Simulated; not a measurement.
Reaction (redistribution): `[Cl][SnH2][SeH]` + `O=C=[N][In]([F])[F]` → `O=C=[N][SnH2][Cl]` + `[F][In]([F])[SeH]`

Computed with an electronic-structure code on PBE0-D4/def2-TZVP structures; ΔE is electronic, products minus reactants. CCSD(T)/CBS is the MP2 limit (def2-TZVPP, def2-QZVPP) plus CCSD(T) − MP2 in def2-TZVPP, frozen cores. Functionals use def2-TZVPP. B3LYP here is the variant with VWN-RPA as its local correlation; programs differ in this. HSE06 is defined as in plane-wave codes. Elements past krypton have def2 core potentials. For In, Se, Sn outer-core shells are correlated without core-valence functions, which leaves a few kJ/mol of doubt a bond. Scalar relativity is left out up to krypton. One conformer a species, not always the lowest.

(1) Is it downhill or uphill in electronic energy at CCSD(T)/CBS, and by how much? (Best estimate.)

(2) What do these levels give: PBE-D4, revPBE-D4, B3LYP-D4, HSE06-D4, CAM-B3LYP-D4, PBE-QIDH, BLYP, r2SCANh, HF/def2-SVP, HF/def2-TZVPP, MP2/def2-TZVPP, MP2/CBS(def2)? (Best estimate.)

Largest T1 diagnostic among the species: 0.018.

Results:

(1) Computed: Downhill: ΔE = -33.3 kJ/mol.

(2) Computed: PBE-D4 -36.8, revPBE-D4 -35.9, B3LYP-D4 -39.1, HSE06-D4 -36.1, CAM-B3LYP-D4 -39.4, PBE-QIDH -35.7, BLYP -39.2, r2SCANh -37.5, HF/def2-SVP -34.9, HF/def2-TZVPP -35.6, MP2/def2-TZVPP -36.7, MP2/CBS(def2) -33.3 kJ/mol.

Leaving LDA and LC-ωPBE aside and taking each functional with its dispersion term where it has one, the values spread over 3.7 kJ/mol, from CAM-B3LYP-D4 to PBE-QIDH.

Wall times of runs on species here (5 to 7 atoms): revPBE-D4/def2-TZVPP single point (4 runs), 0.65 to 1.8 s each; PBE0-D4/def2-TZVPP single point (4 runs), 1 to 3.1 s each; MP2/def2-QZVPP single point (3 runs), 4.5 to 17 s each; PBE0-D4/def2-TZVP vibrational analysis (4 runs), 39 s to 1.7 min each. They ran on 2 to 4 threads of AMD EPYC 7R13 or Arm Neoverse V1 (where recorded). Some hosts were shared with other jobs. The program was a development build.
